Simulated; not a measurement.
Results of a calculation; reference values are marked as such.
Exchange energies: the exact (Fock) value of the Kohn-Sham orbitals and density-functional approximations, as 100 (|E| - |E exact|)/|E exact|, negative where the magnitude is too small. Species: Cs+ [Xe]; Fr [Rn] 7s1; Ti4+ [Ar]; He [He]. Code: a radial shooting solver on a logarithmic mesh with Libxc functionals. Model: non-relativistic Kohn-Sham, LDA (Slater exchange, Perdew-Wang correlation), spin-polarised, spherical densities, point nucleus. Every spin shell is full or empty, so the densities are truly spherical. Functionals are evaluated on that one density, not self-consistently.

| functional | Cs+ | Fr | Ti4+ | He |
|---|---|---|---|---|
| exact (hartree) | -183.871 | -394.238 | -39.6180 | -0.997931 |
| LDA | -4.68 | -3.70 | -7.26 | -13.65 |
| PBE | -0.43 | -0.37 | -0.55 | -0.84 |
| revPBE | -0.31 | -0.30 | -0.20 | +0.63 |
| RPBE | -0.26 | -0.27 | -0.08 | +0.90 |
| PW91 | -0.01 | +0.01 | -0.12 | -0.53 |
| WC | -0.83 | -0.63 | -1.42 | -2.97 |
| AM05 | -4.38 | -3.52 | -6.43 | -10.39 |
| SOGGA | -2.21 | -1.78 | -3.28 | -5.58 |
| B86b | -0.02 | -0.04 | +0.04 | +0.13 |
| EV93 | -0.38 | -0.58 | +0.75 | +5.31 |
| SCAN | +0.14 | +0.01 | +0.30 | +0.66 |
| Tao-Mo | -0.83 | -0.87 | -0.30 | +0.88 |
| TASK | -2.19 | -1.79 | -2.86 | +0.66 |

Cost: 4 timed runs behind this took 0.15 to 0.57 s of wall time each, on one thread (processor not recorded).
